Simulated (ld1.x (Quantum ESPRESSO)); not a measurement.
**Pu (Z = 94): excitation energies, all-electron against ultrasoft**

```json
{"Element": "plutonium (Pu)", "Generator": "ld1.x (Quantum ESPRESSO) 7.5", "Type": "ultrasoft", "Functional": "revPBE", "Relativity": "scalar-relativistic", "Frozen core": "[Xe] 4f14 5d10", "Valence charge": "16", "Reference configuration": "5f6 6s2 6p6 6d0 7s2 7p0", "Partial waves": "6s (bound): rcut 2.05, rcutus 2.20 bohr; 7s (bound): rcut 2.05, rcutus 2.20 bohr; 6p (bound): rcut 2.30, rcutus 2.55 bohr; 7p (bound, empty): rcut 2.30, rcutus 2.55 bohr; 6d (bound, empty): rcut 3.20, rcutus 3.50 bohr; 6d channel at 0.55 Ry: rcut 3.20, rcutus 3.50 bohr; 5f (bound): rcut 1.70, rcutus 2.05 bohr; 5f channel at 4.3 Ry: rcut 1.70, rcutus 2.05 bohr", "Local potential": "all-electron potential smoothed inside 2.60 bohr (lloc = -2)", "Core correction": "Bessel-smoothed model core inside 1.55 bohr", "Augmentation charge": "PSQ, inside the norm-conserving radii"}
```

Energies are relative to the spin-unpolarised reference configuration 5f6 6s2 6p6 6d0 7s2 7p0; without spin polarisation the order of configurations can differ from experiment.

```json
{"valence configuration": "5f6 6s2 6p6 6d0 7s1 7p0", "charge": "+1", "ΔE all-electron (eV)": "6.229", "error AE − PS (meV)": "-5.5"}
{"valence configuration": "5f6 6s2 6p6 6d0 7s0 7p0", "charge": "+2", "ΔE all-electron (eV)": "17.815", "error AE − PS (meV)": "-16"}
{"valence configuration": "5f5 6s2 6p6 6d0 7s0 7p0", "charge": "+3", "ΔE all-electron (eV)": "39.419", "error AE − PS (meV)": "-183"}
{"valence configuration": "5f6 6s2 6p6 6d1 7s1 7p0", "charge": "0", "ΔE all-electron (eV)": "2.543", "error AE − PS (meV)": "-7.0"}
{"valence configuration": "5f5 6s2 6p6 6d1 7s1 7p0", "charge": "+1", "ΔE all-electron (eV)": "8.695", "error AE − PS (meV)": "+99"}
{"valence configuration": "5f6 6s1 6p6 6d0 7s2 7p0", "charge": "+1", "ΔE all-electron (eV)": "54.042", "error AE − PS (meV)": "-192"}
{"valence configuration": "5f6 6s2 6p6 6d0 7s1.5 7p0", "charge": "+0.5", "ΔE all-electron (eV)": "2.489", "error AE − PS (meV)": "-2.5"}
```

Levels in the configuration 5f6 6s2 6p6 6d0 7s1.5 7p0:

| level | all-electron (eV) | pseudo (eV) |
| --- | --- | --- |
| 5f | -4.862 | -4.866 |
| 6s | -51.933 | -51.928 |
| 6p | -25.319 | -25.311 |
| 7s | -6.209 | -6.208 |

The calculation behind this took 3.5 s on one thread (processor not recorded).
